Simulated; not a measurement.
Someone proposes this structure and relaxes it. NH5, start shape: pentagonal planar.

```xyz
6

N      0.0000     0.0000     0.0000
H      0.9913     0.0000     0.0000
H      0.3063     0.9428     0.0000
H     -0.8020     0.5827     0.0000
H     -0.8020    -0.5827     0.0000
H      0.3063    -0.9428     0.0000
```
Charge 0, spin multiplicity 1.

The numbers are results of frozen-core CCSD(T)/def2-TZVP, restricted, not measurements.

After 24 energy evaluations the energy has fallen by 228.2 kcal/mol and it rearranges, and the centre is planar with angles of 104°, 104° and 152° between its three nearest hydrogens (H2, H4, H5). Against the intended bonding: No longer counted as bonds: N1–H3 (0.99 → 1.79 Å), N1–H4 (0.99 → 1.45 Å), N1–H5 (0.99 → 1.45 Å), N1–H6 (0.99 → 1.79 Å). Newly counted as bonds: H3–H4 (1.17 → 0.79 Å), H5–H6 (1.17 → 0.79 Å). The end point (C2v): saddle of order 3, 1149i, 728i, 706i cm⁻¹. The lowest imaginary mode moves mainly H4, H5, H6, H3.
Pushed off the saddle, the structure relaxes by a further 132.4 kcal/mol and now it ends as a complex of H3N + H2 (closest contact N1···H5 2.9 Å), SMILES N.[H][H]. No longer counted as bonds: H3–H4 (0.79 → 1.63 Å). Newly counted as bonds: N1–H3 (1.79 → 1.02 Å), N1–H4 (1.45 → 1.02 Å). The end point (C3v): minimum of the loosely bound pieces.

Final geometry:
```xyz
6

N      0.0816     0.7664     0.0889
H      0.7783     1.0178     0.7842
H      0.3605     1.2174    -0.7777
H     -0.7880     1.2051     0.3776
H     -0.1823    -2.0760    -0.1992
H     -0.2501    -2.8137    -0.2737
```

At the first point: The log notes that the restricted HF determinant, a minimum among restricted ones, is lowered by spin polarisation, as is common in HF with low-lying triplets, stretched bonds or diradicals. At the end point: Distances between the pieces and their soft modes are only loosely converged. Bonds are judged by distance (1.2 times the sum of covalent radii, 1.32 for bridging hydrogen; atoms across a flat four-ring of two O, N, S or halogen bridges, and doubly bridged s-block atoms, are not joined).
